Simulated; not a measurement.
Reactions of `ClBCCl`.

Program: an electronic-structure code. Geometries: PBE0-D4/def2-TZVP. ΔE: electronic, gas phase. CCSD(T)/CBS is the MP2 limit (def2-TZVPP, def2-QZVPP) plus CCSD(T) − MP2 in def2-TZVPP, frozen cores. This one scheme is used for every species. Functionals use def2-TZVPP. Elements past krypton have def2 core potentials. For Br, In outer-core shells are correlated without core-valence functions, which leaves a few kJ/mol of doubt a bond. Scalar relativity is left out up to krypton. One conformer a species, not always the lowest.

```
                                            reaction  LDA (SPW92) (kcal/mol)  PBE0-D4 (kcal/mol)
                      `ClBCCl` + H–F → `FCBCl` + HCl                     5.7                 6.8
         `ClBCCl` + `CCCCCCC` → `CCCCCCCCCl` + `BCl`                    10.3                 9.3
                    `ClBCCl` + HBr → `ClBBr` + `CCl`                   -16.7               -18.2
`ClBCCl` + `C#[C][InH2]` → `BCCl` + `C#[C][InH][Cl]`                    -0.7                -5.1
                      `ClBCCl` + NH₃ → `NCBCl` + HCl                     0.3                 2.3
              `ClBCCl` + ethylene → `C=CBCl` + `CCl`                    -6.2                -6.9
                 `ClBCCl` + CH₃NH₂ → `NCBCl` + `CCl`                    -2.5                -1.7
```

Task: Give the CCSD(T)/CBS values in the same order. (An estimate is asked.)

Result: Computed: 8.5, 7.9, -18.6, -7.1, 3.1, -6.5, -1.2 kcal/mol.

Largest T1 diagnostic: 0.015, for `C#[C][InH2]`.

Wall times of runs on species here (2 to 26 atoms): PBE0-D4/def2-TZVPP single point (18 runs), 0.15 to 5 s each on 2 to 4 threads, plus one NVIDIA H100 GPU for 2 of the runs; PBE0-D4/def2-TZVP vibrational analysis (16 runs), 1.2 s to 1.9 min each on 2 threads. They ran on various AMD EPYC and Arm Neoverse processors (where recorded). Some hosts and some GPUs were shared, and the program was a development build.
